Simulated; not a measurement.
Reactions of `N=CC[SiH3]`.

Gas-phase electronic energies from the program, PBE0-D4/def2-TZVP geometries. CCSD(T)/CBS is the MP2 limit (def2-TZVPP, def2-QZVPP) plus CCSD(T) − MP2 in def2-TZVPP, frozen cores. This one scheme is used for every species. DFT in def2-TZVPP. def2 core potentials past Kr. For Se, Sn outer-core shells are correlated without core-valence functions, which leaves a few kJ/mol of doubt a bond. Scalar relativity is left out up to krypton. Each species was taken in one conformer, which may not be the lowest.

```
                                                                  reaction  ωB97X-V (eV)  PBE0-D4 (eV)  CCSD/CBS(def2) (eV)  CCSD(T)/CBS(def2) (eV)
                             `N=CC[SiH3]` + `O=CO` → `O=COC[SiH3]` + `C=N`          0.80          0.89                 0.83                    0.83
                               `N=CC[SiH3]` + `CCN` → `CCN[SiH3]` + `CC=N`         -0.52         -0.47                -0.54                   -0.52
                                    `N=CC[SiH3]` + CH₃OH → `COCC=N` + SiH₄          0.68          0.77                 0.77                    0.77
                             `N=CC[SiH3]` + `CCCO` → `CCCO[SiH3]` + `CC=N`         -0.97         -0.88                -0.99                   -0.96
                       `N=CC[SiH3]` + `OC(O)=S` → `OC(=S)O[SiH3]` + `CC=N`         -1.02         -0.95                -1.05                   -1.04
                             `N=CC[SiH3]` + `N=CF` → `N=CN=CF` + `C[SiH3]`         -0.05         -0.07                 0.00                   -0.02
`N=CC[SiH3]` + `[NH2][Al]([OH])[SH]` → `[NH2][Al]([SH])[O][SiH3]` + `CC=N`         -1.21         -1.13                -1.25                   -1.21
                               `N=CC[SiH3]` + `SSS` → `[SiH3]CSSS` + `C=N`          0.23          0.22                 0.21                    0.18
                         `N=CC[SiH3]` + `[SnH4]` → `N=C[CH2][SnH3]` + SiH₄          0.10          0.10                 0.02                    0.01
                   `N=CC[SiH3]` + `N=C[SeH]` → `[SiH3]/N=C\[SeH]` + `CC=N`         -0.48         -0.49                -0.51                   -0.52
```

Largest T1 diagnostic: 0.016, for `O=CO`.

Wall times of runs on species here (5 to 15 atoms): PBE0-D4/def2-TZVPP single point (25 runs), 0.45 to 10 s each on 2 to 4 threads; PBE0-D4/def2-TZVP relaxation (25 runs), 2 s to 1.7 min each on 2 to 4 threads; CCSD(T)/def2-TZVPP single point (25 runs), 1 s to 12 min each on 2 to 4 threads; CCSD(T)/def2-QZVPP single point (6 runs), 3.9 s to 8 min each on 2 threads, plus one NVIDIA H100 GPU for one of the runs. They ran on various AMD EPYC, Arm Neoverse and Intel Xeon processors (where recorded). Some hosts and some GPUs were shared, and the program was a development build.
